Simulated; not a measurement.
Reactions of CH$_{5}$BOZn (`CO[BH][ZnH]`).

Isolated molecules relaxed with PBE0-D4/def2-TZVP; ΔE leaves out vibrations. CCSD(T)/CBS is the MP2 limit (def2-TZVPP, def2-QZVPP) plus CCSD(T) − MP2 in def2-TZVPP, frozen cores. This one scheme is used for every species. DFT in def2-TZVPP. B3LYP here is the variant with VWN-RPA as its local correlation; programs differ in this. Scalar relativity is left out up to krypton. One conformer a species, not always the lowest.

| reaction | B3LYP-D4 (kJ/mol) | CCSD(T)/CBS(def2) (kJ/mol) |
| --- | --- | --- |
| `CO[BH][ZnH]` + CH₃NH₂ → `COBCN` + `[ZnH2]` | -26 | -24 |
| `CO[BH][ZnH]` + `BNC` → `B[N](C)[ZnH]` + `BOC` | -44 | -51 |
| `CO[BH][ZnH]` + `OCF` → `FC[O][ZnH]` + `BOC` | -93 | -97 |
| `CO[BH][ZnH]` + `O[SiH2]F` → `F[SiH2][O][ZnH]` + `BOC` | -111 | -116 |
| `CO[BH][ZnH]` + `NCF` → `FC[NH][ZnH]` + `BOC` | -48 | -52 |
| `CO[BH][ZnH]` + `BS` → `B[S][ZnH]` + `BOC` | -117 | -126 |

Largest T1 diagnostic: 0.017, for `B[S][ZnH]`.

Wall-clock times of runs on species here: PBE0-D4/def2-TZVP vibrational analysis (11 runs), 8 to 86 s each. They ran on 2 to 4 threads of various AMD EPYC and Arm Neoverse processors (where recorded). Some shared hosts; development build.
